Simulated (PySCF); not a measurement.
# Mt(70+) (meitnerium, charge +70) across methods

[Kr] 4d3, high-spin 4F determinant. Calculation: PySCF 2.14, in an even-tempered Gaussian basis (17 s from 12 bohr⁻², ratio 2.5; 14 p from 16 bohr⁻², ratio 2.5; 8 d from 16 bohr⁻², ratio 2.5; 4 f from 68 bohr⁻², ratio 2.7; 3 g from 100 bohr⁻², ratio 2.7); the spin-free X2C one-electron Hamiltonian (Gaussian nucleus).

| method | E (hartree) | mean ε 4p α (eV) | mean ε 4p β (eV) | mean ε 4d α (eV) | Σ⟨r²⟩ (bohr²) | ⟨S²⟩ |
| --- | --- | --- | --- | --- | --- | --- |
| r2SCAN | -39306.49 | -5735.3 | -5717.3 | -5142.7 | 1.011 | 3.750 |
| M06-L | -39303.82 | -5736.3 | -5715.7 | -5142.9 | 1.011 | 3.750 |
| LDA | -39282.48 | -5726.0 | -5712.8 | -5138.1 | 1.011 | 3.750 |
| UHF | -39298.21676 | -5794.5 | -5759.4 | -5186.8 | 1.011 | 3.750 |
| PBE0 | -39306.90 | -5744.8 | -5725.3 | -5151.8 | 1.011 | 3.750 |
| PBE | -39309.04 | -5727.5 | -5713.1 | -5139.5 | 1.011 | 3.750 |
| r2SCANh | -39305.90 | -5741.4 | -5721.7 | -5147.2 | 1.011 | 3.750 |

Spin-orbit coupling is strong in this species (close to jj coupling), so the high-spin LS determinant is a model state, not a physical level.
